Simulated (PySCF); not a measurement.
The numbers are results of TPSSh-D3(BJ)/def2-TZVP // PBE0-D3(BJ)/def2-SVP (PySCF), not measurements. Isolated molecules, 0 K electronic values unless said otherwise. One relaxed conformer stands for a flexible species; it need not be the lowest. Excitations are Tamm–Dancoff values on a coarser integration grid. The basis has no diffuse functions, so Rydberg states are missing or too high.

Reference species: [Al(Cl)3(N(CH3)3)] (neutral, multiplicity 1).

```yaml
S1 oscillator strength: 0.000
T1 excitation (TDA): 7.26 eV
S1 excitation (TDA): 7.42 eV
```

Changed species: [Al(Cl)3(H2O)] (adduct with H2O; the reference has adduct with N(CH3)3).

What does the change do to the S1 oscillator strength, T1 excitation (TDA) and S1 excitation (TDA)?

the S1 oscillator strength is nearly the same; the T1 excitation (TDA) decreases by 0.87 eV, to 6.39 eV; the S1 excitation (TDA) falls by 0.96 eV, to 6.46 eV.
